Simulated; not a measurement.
Isolated molecules relaxed with PBE0-D4/def2-TZVP; ΔE leaves out vibrations. CCSD(T)/CBS adds triple-zeta CCSD(T) − MP2 to the extrapolated MP2 energy (def2 sets, frozen cores). This one scheme is used for every species. DFT in def2-TZVPP. B3LYP here is the variant with VWN-RPA as its local correlation; programs differ in this. Elements past krypton have def2 core potentials. For Sn outer-core shells are correlated without core-valence functions, which leaves a few kJ/mol of doubt a bond. One conformer a species, not always the lowest.

Reaction (ligand exchange at the Sn–O bond): `C[O][SnH3]` + `C#CN` → `C#C[NH][SnH3]` + CH₃OH

`C[O][SnH3]`:

```xyz
9

C    -1.155   -0.652   -0.603
O     0.199   -0.369   -0.833
Sn    1.210    0.630    0.528
H    -1.542   -1.208   -1.463
H    -1.765    0.256   -0.493
H    -1.312   -1.273    0.292
H     0.438    2.142    0.731
H     2.769    0.754   -0.134
H     1.158   -0.281    1.974
```

`C#CN`:

```xyz
6

C    -0.159    0.829    1.173
C    -0.090    0.115    0.209
N    -0.075   -0.704   -0.856
H    -0.215    1.462    2.025
H    -0.050   -0.240   -1.751
H     0.588   -1.462   -0.801
```

`C#C[NH][SnH3]`:

```xyz
9

C     1.035    1.636   -1.466
C     0.269    1.191   -0.648
N    -0.521    0.649    0.278
Sn   -0.300   -1.314    0.807
H     1.704    2.052   -2.178
H    -1.426    1.085    0.378
H     1.246   -1.437    1.502
H    -1.562   -1.584    1.918
H    -0.444   -2.278   -0.591
```

CH₃OH:

Z-matrix (Å, degrees):
```
C
O 1 1.409
H 1 1.097 2 112.4
H 1 1.090 2 107.0 3 -118.5
H 1 1.097 2 112.4 3 123.0
H 2 0.959 1 108.5 3 -61.6
```

Is it downhill or uphill in electronic energy at CCSD(T)/CBS, and by how much? (Best estimate.)

The program gave: Uphill: ΔE = +7.3 kJ/mol.

What do these levels give: revPBE-D4, B3LYP-D4, r2SCAN, B3LYP, SCS-MP2/def2-TZVPP, HF/def2-QZVPP? (Best estimate.)

Computed: revPBE-D4 7.8, B3LYP-D4 8.6, r2SCAN 10.1, B3LYP 10.3, SCS-MP2/def2-TZVPP 5.3, HF/def2-QZVPP 8.4 kJ/mol.

Largest T1 diagnostic among the species: 0.014.

From BLYP to BHLYP (50 % exact exchange), in def2-TZVPP and without D4, ΔE moves by −4.4 kJ/mol. Leaving LDA and LC-ωPBE aside and taking each functional with its dispersion term where it has one, the values, not all of them listed here, spread over 9.1 kJ/mol, from PBE-QIDH to B97M-V.

Wall times of runs on species here (6 to 9 atoms): revPBE-D4/def2-TZVPP single point (4 runs), 0.5 to 2.7 s each; PBE-D4/def2-TZVPP single point (4 runs), 0.6 to 3.4 s each; LC-wPBE/def2-TZVPP single point, 3.4 s; PBE0-D4/def2-TZVP relaxation (4 runs), 4.1 to 25 s each; CCSD(T)/def2-TZVPP single point (4 runs), 3.3 s to 2.7 min each; CCSD(T)/def2-QZVPP single point (2 runs), 87 s to 2.9 min each. They ran on 2 threads of Arm Neoverse V1 (where recorded). Some hosts were shared, so the times are rough. The program was a development build.
